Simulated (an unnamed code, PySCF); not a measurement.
Gas-phase reaction 3 R1 + R2 → P1 + P2 + 2 P3, each structure at its B3LYP-D3(BJ)/def2-TZVP stationary point, reached from a drawn start (curvature not checked).
R1, H2 (SMILES [H][H]) (charge 0, multiplicity 1):
```csv
atom,x (Å),y (Å),z (Å)
H,0.0000,0.0000,0.3720
H,0.0000,0.0000,-0.3720
```
P1, HCl (SMILES Cl) (charge 0, multiplicity 1):
```
atom   x (Å)   y (Å)    z (Å)
----  ------  ------  -------
Cl    0.0000  0.0000   0.6410
H     0.0000  0.0000  -0.6410
```
P2, NH3 (SMILES N) (charge 0, multiplicity 1):
```xyz
4

N      0.000     0.000     0.279
H      0.000     0.943    -0.093
H      0.817    -0.471    -0.093
H     -0.817    -0.471    -0.093
```
P3, SiH4 (SMILES [SiH4]) (charge 0, multiplicity 1, Z-matrix in Å and degrees):
```
Si
H 1 1.4803
H 1 1.4803 2 109.47
H 1 1.4803 2 109.47 3 120.00
H 1 1.4803 2 109.47 3 -120.00
```
R2, ClH6NSi2 (SMILES [SiH3]N[SiH2]Cl) (charge 0, multiplicity 1):
```tsv
atom	x (Å)	y (Å)	z (Å)
Si	1.4629	-0.0274	0.4396
N	-0.0360	-0.6592	-0.0929
Si	-1.5497	0.1790	-0.2587
Cl	2.5158	0.9499	-1.0628
H	1.2141	0.9776	1.4856
H	2.3271	-1.1322	0.8926
H	0.0113	-1.5740	-0.5230
H	-2.6483	-0.6173	0.3367
H	-1.8941	0.4409	-1.6764
H	-1.4031	1.4627	0.4594
```

P less R. No zero-point or thermal terms. One arrangement of each flexible species, with no search for the lowest.

Correlated levels freeze the cores. CBS(a, b) extrapolates the correlation energy as X⁻³ and adds the Hartree–Fock energy of set b.

Run with the unnamed code (Gaussian basis) for Hartree–Fock, density functionals and correlated methods; PySCF for the D3/D4 terms. All values are computed, each at the level named.

PBE/def2-TZVPP gives 1.288 eV for the reaction energy.

Q: How do the other levels lie against it? Give each less PBE: PBE-D3(BJ)/def2-TZVPP, r2SCAN/def2-TZVPP, PBE0/def2-TZVPP, wB97M-V/def2-TZVPP, B2PLYP/def2-TZVPP, MP2/CBS(cc-pV(T+d)Z, cc-pV(Q+d)Z), MP2/CBS(cc-pV(T+d)Z, cc-pV(Q+d)Z) + ΔCCSD(T)/cc-pV(T+d)Z.

A: PBE-D3(BJ)/def2-TZVPP 0.127; r2SCAN/def2-TZVPP 0.261; PBE0/def2-TZVPP -0.001; wB97M-V/def2-TZVPP 0.231; B2PLYP/def2-TZVPP 0.125; MP2/CBS(cc-pV(T+d)Z, cc-pV(Q+d)Z) 0.529; MP2/CBS(cc-pV(T+d)Z, cc-pV(Q+d)Z) + ΔCCSD(T)/cc-pV(T+d)Z 0.266 eV. 6 of 7 lie above PBE; the widest gap is to MP2/CBS(cc-pV(T+d)Z, cc-pV(Q+d)Z).

The unnamed code is a first-principles code.
